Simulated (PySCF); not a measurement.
Geometry (Å), atoms numbered from 1 in this order:
```xyz
19

B    -0.006    0.004   -0.800
C     0.004   -0.006    0.784
N     0.008   -0.012    1.947
C     0.011   -0.019    3.352
H     0.527    0.875    3.731
H     0.528   -0.916    3.722
H    -1.022   -0.021    3.729
C     1.562    0.012   -1.269
H     1.578    0.022   -2.373
H     2.124   -0.882   -0.948
H     2.122    0.901   -0.932
C    -0.800    1.366   -1.239
H    -0.819    1.400   -2.342
H    -0.310    2.294   -0.899
H    -1.850    1.396   -0.900
C    -0.788   -1.358   -1.260
H    -1.835   -1.407   -0.916
H    -0.285   -2.286   -0.939
H    -0.813   -1.373   -2.363
```

- σ from GIAO-KT2/pcSseg-1
- PBE0-D3(BJ)/def2-SVP structure
- run in PySCF 2.14.0 with density-fitted response routines
- one conformer, in vacuum, one averaged value for each set of equivalent atoms, non-relativistic

Scale: 13C (183.22 ppm) and 1H (31.18 ppm) against TMS; 11B (99.90 ppm) vs BF3·OEt2; 15N (264.30 ppm) against NH3 (reference shieldings calculated alike).

```json
{"atoms": "C4", "nucleus": "13C", "count": "1", "δ (ppm)": "27.2"}
{"atoms": "C8/C12/C16", "nucleus": "13C", "count": "3", "δ (ppm)": "?"}
{"atoms": "H5/H6/H7", "nucleus": "1H", "count": "3", "δ (ppm)": "3.38"}
{"atoms": "B1", "nucleus": "11B", "count": "1", "δ (ppm)": "-33.2"}
{"atoms": "N3", "nucleus": "15N", "count": "1", "δ (ppm)": "?"}
{"atoms": "C2", "nucleus": "13C", "count": "1", "δ (ppm)": "144.6"}
{"atoms": "H9/H10/H11/H13/H14/H15/H17/H18/H19", "nucleus": "1H", "count": "9", "δ (ppm)": "-0.10"}
```

Q: Complete the table.

A: 
- C8/C12/C16: 10.4 ppm, carbon bonded to B, 3 H
- N3: 153.9 ppm, nitrogen bonded to 2 C

A carbon bonded to boron is broadened by the quadrupolar boron nucleus and is often missing from a measured spectrum. Shifts are as computed. Against solution values, carbons near 30 ppm lie about +2 ppm off and those near 130 ppm about -5 ppm. Of 1211 compounds with measured shifts, 218 miss one by over three times the rms of a fit or turn the order of signals round; such compounds aren't used in these exercises. Experimental scales use liquid or dissolved standards, which lie at an offset from isolated NH3 (liquid NH3: subtract about 20 ppm). Unscaled 15N shifts of sp2 nitrogen come out 20 to 40 ppm too high even then.

Timing: the KT2/pcSseg-1 NMR shielding run behind this (19 atoms in its input) took 37 s of wall time on one thread of Arm Neoverse V1, with a peak memory of 0.99 GiB. The host was shared with other jobs.
